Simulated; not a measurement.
Species: Tc2+. Configuration: [Kr] 4d5. All-electron calculation, non-relativistic Kohn-Sham, r2SCAN, spin-unpolarised, spherical densities, point nucleus; meta-GGA in the generalised Kohn-Sham scheme; relativity is left out, which matters for an element this heavy. Program: a radial shooting solver on a logarithmic mesh with Libxc functionals.

Normalised radial functions P(r) = r R(r), r in bohr:

```
   r/bohr * 3d, o 4s (the largest magnitude, 1.6, reaches the edge; | marks zero, & curves that meet)
 0.003424                             * o
 0.003923                             * o
 0.004494                             * o
 0.005149                             * o
 0.005852                             * o
 0.006704                             *  o
 0.007681                             *  o
   0.0088                             *  o
     0.01                             *  o
  0.01146                             *   o
  0.01313                             *   o
  0.01504                             *   o
  0.01723                             *   o
  0.01958                             *   o
  0.02244                             *   o
  0.02571                             *  o
  0.02945                             |* o
  0.03347                             |*o
  0.03835                             |&
  0.04394                             o*
  0.05034                            o| *
  0.05767                           o |  *
  0.06555                         o   |   *
  0.07509                        o    |    *
  0.08603                       o     |     *
  0.09857                      o      |       *
    0.112                       o     |         *
   0.1283                       o     |            *
    0.147                         o   |               *
   0.1685                           o |                  *
    0.193                             | o                  *
   0.2194                             |    o                  *
   0.2513                             |       o                 *
   0.2879                             |         o                *
   0.3299                             |         o                *
   0.3749                             |        o                *
   0.4296                             |     o                 *
   0.4921                             |o                   *
   0.5638                         o   |                *
    0.646                   o         |             *
   0.7342               o             |         *
   0.8411           o                 |      *
   0.9637          o                  |   *
    1.104           o                 |  *
    1.255             o               |*
    1.438                o            |*
    1.647                    o        *
    1.887                       o     *
    2.162                         o   *
    2.457                           o *
    2.815                            o*
    3.225                             &
    3.695                             &
      4.2                             &
    4.811                             &
    5.512                             &
```

3d: eigenvalue -272.59 eV, 0 radial nodes, <r> = 0.398 bohr, 90 % of the charge inside 0.634 bohr. 4s: eigenvalue -87.396 eV, 3 radial nodes at r = 0.0457, 0.181, 0.510 bohr, <r> = 1.09 bohr, 90 % of the charge inside 1.58 bohr.

Time and hardware: the calculation behind this took 0.07 s of wall time on one thread (processor not recorded).
